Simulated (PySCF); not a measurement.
Co(Cp)2 (C10H10Co), SMILES [Co+2].c1cc[cH-]c1.c1cc[cH-]c1 (of its parts, which are bonded in the computed structure), neutral, multiplicity 2.

The structure is a stationary point at PBE0-D3(BJ)/def2-SVP. A frequency run showed that this geometry is not a minimum. The spin state was assumed, not searched. The isomer is the one that the SMILES or the coordinates give; other isomers of the formula were not compared.

Method: PySCF with TDA-B3LYP/def2-SVP.

Vertical excitations. 

| state | energy (eV) | λ (nm) | f | main pairs |
|---|---|---|---|---|
| root 1 | 0.51 | 2424 | 0.000 | α HOMO→LUMO 95 % |
| root 2 | 1.45 | 854 | 0.000 | α HOMO−1→LUMO 41 %, β HOMO→LUMO 57 % |
| root 3 | 1.49 | 834 | 0.000 | α HOMO−2→LUMO 38 %, β HOMO−1→LUMO 60 % |
| root 4 | 2.01 | 616 | 0.000 | α HOMO−5→LUMO 35 %, β HOMO−2→LUMO 60 % |
| root 5 | 2.08 | 595 | 0.000 | α HOMO−2→LUMO 17 %, β HOMO→LUMO+1 73 % |
| root 6 | 2.10 | 589 | 0.000 | α HOMO−1→LUMO 28 %, β HOMO−1→LUMO+1 57 %, β HOMO→LUMO 13 % |
Unrestricted roots are not spin-pure.
